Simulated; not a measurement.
H2OSi, SMILES `O[SiH]` (charge 0, multiplicity 1).

Z-matrix (Å, degrees):
```
O
H 1 0.9610
Si 1 1.6571 2 114.07
H 3 1.5317 1 94.49 2 179.89
```
Charge 0, spin multiplicity 1.

Frozen-core energies in 6-31g from the program at a geometry from PBE0-D3(BJ)/def2-TZVP; the HF reference has <S^2> = 0.00 and the T1 diagnostic is 0.020.

```tsv
level	energy (Ha)
HF	-364.85718
MP2	-365.02804
CCSD	-365.04287
CCSD(T)	-365.04634
```

### Question
Estimate the energies of CCSDT, CCSDT(Q) and CCSDTQ, and give each level's difference from CCSDTQ.

### Answer

```json
[
 {"level": "MP2", "energy (Ha)": "-365.02804", "difference from CCSDTQ (mHa)": "19.29"},
 {"level": "CCSD", "energy (Ha)": "-365.04287", "difference from CCSDTQ (mHa)": "4.46"},
 {"level": "CCSD(T)", "energy (Ha)": "-365.04634", "difference from CCSDTQ (mHa)": "0.99"},
 {"level": "CCSDT", "energy (Ha)": "-365.04670", "difference from CCSDTQ (mHa)": "0.63"},
 {"level": "CCSDT(Q)", "energy (Ha)": "-365.04742", "difference from CCSDTQ (mHa)": "-0.08"},
 {"level": "CCSDTQ", "energy (Ha)": "-365.04733", "difference from CCSDTQ (mHa)": "0.00"}
]
```
